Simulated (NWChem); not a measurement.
```
               SMILES   formula  geometry optimised at
-  ------------------  --------  ---------------------
A             OB(O)Br   BH2O2Br          PBE0/def2-SVP
B  [Br][Ga]([OH])[OH]  GaH2O2Br          PBE0/def2-SVP
C         [NH2][ZrH3]     ZrNH5          PBE0/def2-SVP
D  [Br][Sb]([OH])[OH]  SbH2O2Br          PBE0/def2-SVP
```

Q: Rank by static isotropic polarisability, lowest first, as NWChem gives it at B3LYP/def2-SVPD; def2 core potentials past Kr. Flexible species stand in one conformer each, which need not be the lowest.

A: A (44.7 bohr³), B (57.0 bohr³), C (61.0 bohr³), D (75.0 bohr³)
